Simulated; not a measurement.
Reaction (redistribution): `C#CBN` + `[F][Y]([F])[F]` → `C#CBF` + `[NH2][Y]([F])[F]`

Program: an electronic-structure code. Geometries: PBE0-D4/def2-TZVP. ΔE: electronic, gas phase. CCSD(T)/CBS is the MP2 limit (def2-TZVPP, def2-QZVPP) plus CCSD(T) − MP2 in def2-TZVPP, frozen cores. Functionals use def2-TZVPP. def2 core potentials past Kr. For Y outer-core shells are correlated without core-valence functions, which leaves a few kJ/mol of doubt a bond. One conformer a species, not always the lowest.

(1) Is it downhill or uphill in electronic energy at CCSD(T)/CBS, and by how much? (Estimate.)

(2) What do these levels give: r2SCAN-D4, B97M-V, r2SCANh, CCSD(T)/def2-SVP, MP2/def2-TZVPP, CCSD/def2-TZVPP? (An estimate is asked.)

Largest T1 diagnostic among the species: 0.015.

Answers

(1) Computed: Uphill: ΔE = +1.34 eV.

(2) Computed: r2SCAN-D4 1.37, B97M-V 1.33, r2SCANh 1.36, CCSD(T)/def2-SVP 1.39, MP2/def2-TZVPP 1.29, CCSD/def2-TZVPP 1.25 eV.

At CCSD(T), def2-SVP lies +0.05 eV from the extrapolated value and def2-TZVPP −0.09 eV. Leaving LDA and LC-ωPBE aside and taking each functional with its dispersion term where it has one, the values, not all of them listed here, spread over 0.07 eV, from B2PLYP to revPBE-D4. LDA lies +0.04 eV from PBE without D4.

Wall-clock times of runs on species here (4 to 8 atoms): revPBE-D4/def2-TZVPP single point (4 runs), 1.1 to 1.4 s each; CCSD(T)/def2-TZVPP single point (4 runs), 14 to 46 s each. They ran on 2 to 4 threads of Arm Neoverse V1 (where recorded). Some hosts were shared, so the times are rough. The program was a development build.
